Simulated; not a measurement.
The numbers below are computed, except where a source is named.
Neutral protactinium, configuration [Rn] 5f2 6d1 7s2.

Level of theory: scalar-relativistic Kohn-Sham, PBE, spin-polarised, spherical densities, finite nucleus; open shells are filled with parallel spins first (spin-orbit coupling, left out, can overturn this in heavy ions); Fermi nuclear charge, rms radius 5.6995 fm (a radial shooting solver on a logarithmic mesh with Libxc functionals).

Energy parts (eV):
| part | energy |
|---|---|
| total | -739894.38 |
| kinetic | 865192.92 |
| electron-nucleus | -1868580.87 |
| Hartree | 276079.10 |
| exchange-correlation | -12585.53 |

Orbitals (lengths in bohr, moments of r in powers of bohr; r(90%) holds 90 % of the orbital's charge):
\begin{tabular}{lrrrrr}
orbital & occ. & eigenvalue (eV) & <r> & r(90%) & <r^4> \\ \hline
1s down & 1 & -112888.4 & 0.01388 & 0.0257 & 2.077e-07 \\
1s up & 1 & -112888.4 & 0.01388 & 0.0257 & 2.077e-07 \\
2s up & 1 & -21021.47 & 0.05827 & 0.0910 & 0.00002860 \\
2s down & 1 & -21021.46 & 0.05827 & 0.0910 & 0.00002860 \\
2p up & 3 & -17541.43 & 0.05412 & 0.0885 & 0.00002573 \\
2p down & 3 & -17541.42 & 0.05412 & 0.0885 & 0.00002573 \\
3s up & 1 & -5287.258 & 0.1503 & 0.221 & 0.001010 \\
3s down & 1 & -5287.107 & 0.1503 & 0.221 & 0.001010 \\
3p up & 3 & -4317.815 & 0.1543 & 0.231 & 0.001194 \\
3p down & 3 & -4317.657 & 0.1543 & 0.231 & 0.001194 \\
3d up & 5 & -3459.450 & 0.1403 & 0.217 & 0.0009209 \\
3d down & 5 & -3459.324 & 0.1403 & 0.217 & 0.0009209 \\
4s up & 1 & -1336.941 & 0.3260 & 0.466 & 0.02055 \\
4s down & 1 & -1336.833 & 0.3260 & 0.466 & 0.02056 \\
4p up & 3 & -1019.908 & 0.3506 & 0.506 & 0.02840 \\
4p down & 3 & -1019.818 & 0.3506 & 0.506 & 0.02840 \\
4d up & 5 & -694.9983 & 0.3642 & 0.539 & 0.03592 \\
4d down & 5 & -694.9004 & 0.3642 & 0.539 & 0.03591 \\
4f up & 7 & -348.8587 & 0.3622 & 0.562 & 0.04256 \\
4f down & 7 & -348.7059 & 0.3622 & 0.562 & 0.04250 \\
5s up & 1 & -294.3360 & 0.6826 & 0.963 & 0.3802 \\
5s down & 1 & -293.7972 & 0.6820 & 0.962 & 0.3788 \\
5p up & 3 & -197.1599 & 0.7684 & 1.09 & 0.6277 \\
5p down & 3 & -196.4304 & 0.7675 & 1.09 & 0.6245 \\
5d up & 5 & -93.4534 & 0.9074 & 1.32 & 1.328 \\
5d down & 5 & -92.4942 & 0.9058 & 1.32 & 1.318 \\
6s up & 1 & -46.0720 & 1.510 & 2.14 & 9.311 \\
6s down & 1 & -44.8040 & 1.511 & 2.15 & 9.345 \\
6p up & 3 & -22.8678 & 1.862 & 2.69 & 22.89 \\
6p down & 3 & -21.6654 & 1.868 & 2.70 & 23.32 \\
7s up & 1 & -4.3795 & 4.084 & 5.96 & 547.0 \\
7s down & 1 & -3.8023 & 4.229 & 6.21 & 643.0 \\
5f up & 2 & -2.8060 & 1.604 & 2.66 & 29.87 \\
6d up & 1 & -2.6886 & 3.260 & 5.13 & 311.5 \\
6d down & 0 & -1.8828 & 3.481 & 5.59 & 449.8 \\
5f down & 0 & -1.6231 & 1.638 & 2.75 & 39.19 \\
\end{tabular}

The highest occupied level is 6d up at -2.689 eV. The spin density at the nucleus is -0.19 e/bohr^3 (1s 0.05, 2s -0.60, 3s -3.22, 4s 3.40, 5s -15.64, 6s 2.13, 7s 13.69). The density falls to 0.001 e/bohr^3 at r = 5.41 bohr. The electron density at the nucleus is 6.298e+06 e/bohr^3 (large components only). Spin moment in Bohr magnetons: 3. Summed over all electrons, <r^2> = 106.6 bohr^2, which gives a Langevin (diamagnetic) susceptibility term of -84.4 x 10^-6 cm^3/mol.

Timing: the calculation behind this took 2.1 s of wall time on one thread (processor not recorded).
